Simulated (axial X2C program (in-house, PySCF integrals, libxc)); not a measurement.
Worked dissociation energy of LvH⁺: LDA, non-relativistic

All values were computed with an in-house all-electron X2C program for linear molecules (integrals from PySCF). The Hamiltonian is the X2C one with the speed of light multiplied by 100, which is the non-relativistic limit. Basis: Lv dyall-v2z [11s10p8d5f], H dyall-v2z [5s1p] (cores contracted in-house); Gaussian nuclei, density fitting, unrestricted open shells. Masses: Lv 293 u (mass number), H 1.008 u.

Molecular state: M_S = 1, Λ = 0 (beyond evenly filled blocks: π+α, π-α).

| Property | Result |
| --- | --- |
| E(Lv+) (2M_S = 3, M_L = 0) | -44475.888572 hartree |
| E(H) (2M_S = 1, M_L = 0) | -0.478552 hartree |
| E(LvH⁺) at Re | -44476.477507 hartree |
| ωe | 1868.5 cm⁻¹ |
| ωexe | 28.2 cm⁻¹ |

**Question.** Work out De and D0.

**Answer.** De = -44475.888572 + (-0.478552) − (-44476.477507) = 0.11038 hartree = 3.004 eV. The zero-point energy is ωe/2 − ωexe/4 = 927 cm⁻¹ = 0.115 eV, so D0 = 2.889 eV.

The state is a single determinant with fixed occupations, the lowest that a limited PBE0 search found. Dissociation energies refer to the lowest single-determinant-based atoms at the same level and basis. PBE0 can misorder states that lie within some tenths of an eV, so this need not be the ground state of the molecule. The nearest other spin-free determinant of the search, M_S = 0, Λ = 2, lies 0.80 eV up at the distance of the search.

LDA overbinds, often by about an eV.

Each atomic determinant is the lowest at this level and need not be a pure term. Totals compare only within one Hamiltonian and basis.

Run time: the run behind this (2 atoms in its input) took 1.7 s of wall time on one thread of Arm Neoverse N1. The host was shared with other jobs, which can slow a run.
